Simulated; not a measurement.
A set of 12 reactions (redistribution), with CCSD(T)/CBS values in kJ/mol:

| reaction | ΔE |
| --- | --- |
| `B[AsH2]` + `C#CC[SiH2]C` → `BC#C` + `C[SiH2]C[AsH2]` | -19.9 |
| `BrBBr` + `C[O][ZnH]` → `COB(Br)Br` + `[ZnH2]` | -89.3 |
| `[SiH3]/N=C\[SeH]` + `[OH][GeH2][CH2]Cl` → `Cl[CH2][GeH2][SeH]` + `O/C=N/[SiH3]` | -55.0 |
| `N#C[SiH3]` + `C[CH2][ZnH]` → `CC[SiH2]C#N` + `[ZnH2]` | -27.9 |
| `C[SiH2]C` + `NBC1N[SiH2]1` → `C[SiH2]BN` + `CC1N[SiH2]1` | 71.2 |
| `OB(O[SiH3])O[SiH3]` + `[F][AlH][GeH3]` → `O[B](O[SiH3])[AlH][F]` + `[SiH3][O][GeH3]` | 149.2 |
| `CBC` + `C[SiH2]N[SiH2]F` → `CBN[SiH2]C` + `C[SiH2]F` | -54.4 |
| `O[SiH](F)[SiH2]F` + `[CH3][Ga]([F])[I]` → `O[SiH](F)[SiH2]I` + `[CH3][Ga]([F])[F]` | 69.3 |
| `[SiH3][GeH3]` + `O[SiH2]C#[C][GeH3]` → `[GeH3][C]#[C][GeH3]` + `O[SiH2][SiH3]` | 51.3 |
| `COB(C)N` + `[F][Ge]([SiH3])([SH])[Cl]` → `COB(N)S` + `[CH3][Ge]([F])([SiH3])[Cl]` | -1.8 |
| `C=[C]([AlH2])[SiH2]S` + `[OH][Ga]([OH])[OH]` → `C=[C]([AlH2])[SiH2]O` + `[OH][Ga]([OH])[SH]` | -47.2 |
| `Cl[SiH2]B1CN1` + `N#[C][InH2]` → `N#C[SiH2]Cl` + `[InH2][B]1CN1` | 4.7 |

Isolated molecules relaxed with PBE0-D4/def2-TZVP; ΔE leaves out vibrations. CCSD(T)/CBS is the MP2 limit (def2-TZVPP, def2-QZVPP) plus CCSD(T) − MP2 in def2-TZVPP, frozen cores. This one scheme is used for every species. Double bonds are as drawn, so ΔE can hold a change between cis and trans. DFT in def2-TZVPP. B3LYP here is the variant with VWN-RPA as its local correlation; programs differ in this. def2 core potentials past Kr. For As, Br, Ga, Ge, I, In, Se outer-core shells are correlated without core-valence functions, which leaves a few kJ/mol of doubt a bond. Scalar relativity is left out up to krypton. Each species was taken in one conformer, which may not be the lowest. Close contacts that the SMILES don't draw, and that count in the energies: S···Al 2.57 Å in `C=[C]([AlH2])[SiH2]S`.

Task: Give the mean, mean absolute and largest difference (level minus CCSD(T)/CBS, kJ/mol) for: PBE0-D4, B3LYP-D4, ωB97X-V, ωB97M-V, B2PLYP, r2SCAN, PBE0, B3LYP, CCSD/def2-TZVPP, CCSD(T)/def2-TZVPP, HF/def2-QZVPP, MP2/def2-QZVPP, SCS-MP2/def2-QZVPP, MP2/CBS(def2). (Estimate.)

Result: The calculation gave: 
| level | mean | mean absolute | largest |
| --- | --- | --- | --- |
| PBE0-D4 | -1.5 | 5.7 | -13.2 |
| B3LYP-D4 | -1.2 | 2.8 | -8.5 |
| ωB97X-V | -2.3 | 4.0 | -10.4 |
| ωB97M-V | -1.9 | 3.7 | -13.0 |
| B2PLYP | -0.3 | 1.8 | -4.9 |
| r2SCAN | 0.5 | 2.7 | 7.0 |
| PBE0 | -0.9 | 4.5 | -14.2 |
| B3LYP | -0.1 | 2.9 | -9.5 |
| CCSD/def2-TZVPP | -1.2 | 2.1 | -3.7 |
| CCSD(T)/def2-TZVPP | -1.3 | 1.9 | -4.4 |
| HF/def2-QZVPP | -1.3 | 9.3 | -32.1 |
| MP2/def2-QZVPP | 0.1 | 2.4 | 6.3 |
| SCS-MP2/def2-QZVPP | -0.5 | 2.6 | -9.2 |
| MP2/CBS(def2) | 0.5 | 2.4 | 7.0 |

The largest T1 diagnostic in the set is 0.017, for `C[O][ZnH]` (customary mark 0.02).

CCSD(T)/CBS is a level of theory with its own doubt, and the functionals carry their triple-zeta basis error, so these figures describe this set and don't rank the functionals.

Wall times of runs on species here (3 to 15 atoms): PBE0-D4/def2-TZVPP single point (47 runs), 0.65 to 12 s each on 2 to 4 threads, plus one NVIDIA H100 GPU for 2 of the runs; B97M-V/def2-TZVPP single point (37 runs), 1.8 to 29 s each on 2 to 4 threads, plus one NVIDIA H100 GPU for one of the runs; wB97M-V/def2-TZVPP single point (47 runs), 2.7 to 28 s each on 2 to 4 threads, plus one NVIDIA H100 GPU for 2 of the runs; MP2/def2-QZVPP single point (41 runs), 3 s to 19 min each on 2 to 4 threads, plus one NVIDIA H100 GPU for 3 of the runs; CCSD(T)/def2-QZVPP single point (3 runs), 11 to 58 s each on 2 to 4 threads, plus one NVIDIA H100 GPU for 2 of the runs; PBE0-D4/def2-TZVP vibrational analysis (36 runs), 9 s to 6.1 min each on 2 to 4 threads, plus one NVIDIA H100 GPU for one of the runs. They ran on various AMD EPYC, Arm Neoverse and Intel Xeon processors (where recorded). Some hosts and some GPUs were shared with other jobs. The program was a development build.
